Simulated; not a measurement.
A set of 12 reactions (redistribution), with CCSD(T)/CBS values in kJ/mol:

```
                                                                                         reaction      ΔE
                                  `B[SiH](N)P` + `C[Si](C)(O)Cl` → `C[Si](C)(O)P` + `B[SiH](N)Cl`    26.6
                                          `[Cl][GeH2][I]` + `C=NBC` → `[CH3][GeH2][Cl]` + `C=NBI`    18.2
              `[OH][Ge]([OH])([Cl])[Cl]` + `[NH2][MgH]` → `[OH][GeH]([Cl])[Cl]` + `[NH2][Mg][OH]`   -85.9
                  `O=C([SiH3])[SiH](O)Cl` + `OBN[SiH2]O` → `O[SiH2]N[SiH](O)Cl` + `O=C([SiH3])BO`    13.7
                        `C=C([SeH])B[SiH3]` + `B[SiH](C)CO` → `B[SiH](C)B[SiH3]` + `C=C([SeH])CO`    37.2
                                  `C[Si](O)(F)Cl` + `BN[SiH2]CO` → `BN[Si](C)(O)F` + `OC[SiH2]Cl`   -10.9
                            `O[SiH](F)N[SiH3]` + `S[SiH]1CO1` → `O[SiH](F)S` + `[SiH3]N[SiH]1CO1`     2.3
                                                    `BC(F)Cl` + `CB(C)CO` → `OBC(F)Cl` + `CB(C)C`  -244.8
`[OH][Sn]([F])([F])[F]` + `[CH3][In]([OH])[Cl]` → `[OH][Sn]([OH])([F])[F]` + `[CH3][In]([F])[Cl]`   -18.2
                          `C=CB(C)[SiH3]` + `[SiH3]O[SiH2]S` → `CB([SiH3])S` + `C=C[SiH2]O[SiH3]`   -18.0
                              `F[Si]1(Cl)CCO1` + `C[SiH](N)Cl` → `C[Si]1(F)CCO1` + `N[SiH](Cl)Cl`     4.5
                              `CBN[SiH3]` + `OB([SiH3])C(F)Cl` → `CBC(F)Cl` + `OB([SiH3])N[SiH3]`     3.5
```

Isolated molecules relaxed with PBE0-D4/def2-TZVP; ΔE leaves out vibrations. CCSD(T)/CBS adds triple-zeta CCSD(T) − MP2 to the extrapolated MP2 energy (def2 sets, frozen cores). DFT in def2-TZVPP. Elements past krypton have def2 core potentials. For Ge, I, In, Mg, Se, Sn outer-core shells are correlated without core-valence functions, which leaves a few kJ/mol of doubt a bond. Scalar relativity is left out up to krypton. Each species was taken in one conformer, which may not be the lowest. Close contacts that the SMILES don't draw, and that count in the energies: Cl···B 2.18 Å in `B[SiH](N)Cl`; Cl···B 2.15 Å in `BC(F)Cl`; Cl···B 2.39 Å in `CBC(F)Cl`.

(1) Give the mean, mean absolute and largest difference (level minus CCSD(T)/CBS, kJ/mol) for: PBE-D4, r2SCAN-D4, ωB97X-V, B2PLYP, PBE, r2SCAN, PBE0, HF/def2-TZVPP, CCSD/def2-TZVPP, CCSD(T)/def2-TZVPP, HF/def2-QZVPP, MP2/def2-QZVPP, HF/CBS(def2), MP2/CBS(def2). (An estimate is asked.)

The largest T1 diagnostic in the set is 0.016, for `O=C([SiH3])BO` (customary mark 0.02).

CCSD(T)/CBS is a level of theory with its own doubt, and the functionals carry their triple-zeta basis error, so these figures describe this set and don't rank the functionals.

Results:

(1) Computed: 
```tsv
level	mean	mean absolute	largest
PBE-D4	3.3	5.0	17.1
r2SCAN-D4	1.7	3.7	7.1
ωB97X-V	0.8	2.8	9.6
B2PLYP	0.7	1.9	4.1
PBE	3.0	4.9	16.5
r2SCAN	1.7	3.7	6.9
PBE0	1.9	4.1	9.9
HF/def2-TZVPP	-0.4	5.3	-14.8
CCSD/def2-TZVPP	-0.2	2.0	8.9
CCSD(T)/def2-TZVPP	0.5	1.9	11.2
HF/def2-QZVPP	-0.2	5.0	-14.9
MP2/def2-QZVPP	-0.4	1.9	5.3
HF/CBS(def2)	-0.2	5.0	-14.9
MP2/CBS(def2)	-0.6	2.2	-7.6
```

Wall times of runs on species here (5 to 15 atoms): PBE-D4/def2-TZVPP single point (48 runs), 0.6 to 4.8 s each on 2 to 4 threads, plus one NVIDIA H100 GPU for 3 of the runs; r2SCAN-D4/def2-TZVPP single point (48 runs), 1 to 9 s each on 2 to 4 threads, plus one NVIDIA H100 GPU for 3 of the runs; wB97X-V/def2-TZVPP single point (48 runs), 1.7 to 15 s each on 2 to 4 threads, plus one NVIDIA H100 GPU for 3 of the runs; CCSD(T)/def2-QZVPP single point (2 runs), 6 to 55 s each on 2 threads, plus one NVIDIA H100 GPU for one of the runs; PBE0-D4/def2-TZVP relaxation (48 runs), 4.9 s to 4.3 min each on 2 to 4 threads, plus one NVIDIA H100 GPU for 4 of the runs; PBE0-D4/def2-TZVP vibrational analysis (34 runs), 16 s to 4.6 min each on 2 to 4 threads, plus one NVIDIA H100 GPU for one of the runs. They ran on various AMD EPYC, Arm Neoverse and Intel Xeon processors (where recorded). Some hosts and some GPUs were shared with other jobs. The program was a development build.
